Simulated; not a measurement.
N2+, 5 electrons, occupied as [He] 2s1 2p1 3d1 (not the ground configuration).

Method: scalar-relativistic Kohn-Sham, exchange-only B88, spin-polarised, spherical densities, finite nucleus; open shells are filled with parallel spins first; Fermi nuclear charge, rms radius 2.5582 fm; computed with a radial shooting solver on a logarithmic mesh with Libxc functionals.

Energy parts (hartree):
| part | energy |
|---|---|
| total | -51.39994 |
| kinetic | 51.45832 |
| electron-nucleus | -113.69823 |
| Hartree | 16.28572 |
| exchange | -5.44575 |

Orbitals (lengths in bohr, moments of r in powers of bohr; r(max) is where P^2 peaks):
\begin{tabular}{lrrr}
orbital & occ. & eigenvalue (hartree) & r(max) \\ \hline
1s up & 1 & -16.14245 & 0.1480 \\
1s down & 1 & -16.06226 & 0.1480 \\
2s up & 1 & -2.19248 & 0.9233 \\
2p up & 1 & -1.78130 & 0.8113 \\
3d up & 1 & -0.42618 & 2.602 \\
\end{tabular}

The highest occupied level is 3d up at -11.597 eV. The density falls to 0.001 e/bohr^3 at r = 3.98 bohr. Summed over all electrons, <r^2> = 14.18 bohr^2, which gives a Langevin (diamagnetic) susceptibility term of -11.2 x 10^-6 cm^3/mol. Spin moment in Bohr magnetons: 3. The electron density at the nucleus is 210.1 e/bohr^3 (large components only).

Time and hardware: the run behind this took 0.18 s of wall time on one thread (processor not recorded).
